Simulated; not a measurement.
Computed with an electronic-structure code on PBE0-D4/def2-TZVP structures; ΔE is electronic, products minus reactants. CCSD(T)/CBS is the MP2 limit (def2-TZVPP, def2-QZVPP) plus CCSD(T) − MP2 in def2-TZVPP, frozen cores. This one scheme is used for every species. Functionals use def2-TZVPP. One conformer a species, not always the lowest.

Consider the formal loss of a carbene: `BNC(C)F` → `BNC` + `[CH]F`.

```json
{"species": "`BNC(C)F`", "r2SCAN0-D4 energy (Eh)": "-259.84420"}
{"species": "`BNC`", "r2SCAN0-D4 energy (Eh)": "-121.29978"}
{"species": "`[CH]F`", "r2SCAN0-D4 energy (Eh)": "-138.37591"}
```

(1) Work out ΔE.

Largest T1 diagnostic among the species: 0.018.

Answers

(1) ΔE = (-121.29978) + (-138.37591) − (-259.84420) = 0.16851 Eh = +442.4 kJ/mol. CCSD(T)/CBS gives +414.3 kJ/mol.

In def2-TZVPP, CCSD(T) changes the Hartree–Fock value by +37.4 kJ/mol (the triples alone add +2.8 kJ/mol) and MP2 changes it by +66.0 kJ/mol. Leaving LDA and LC-ωPBE aside and taking each functional with its dispersion term where it has one, the values, not all of them listed here, spread over 45.8 kJ/mol, from BLYP-D4 to r2SCAN0-D4. LDA lies +63.8 kJ/mol from PBE without D4.

Wall-clock times of runs on species here (3 to 12 atoms): BLYP-D4/def2-TZVPP single point (3 runs), 0.61 to 2.9 s each; PBE0-D4/def2-TZVP vibrational analysis (3 runs), 5.5 s to 2.6 min each. They ran on 2 to 4 threads of Arm Neoverse V1 or Arm Neoverse V2 (where recorded). Some hosts were shared, and the program was a development build.
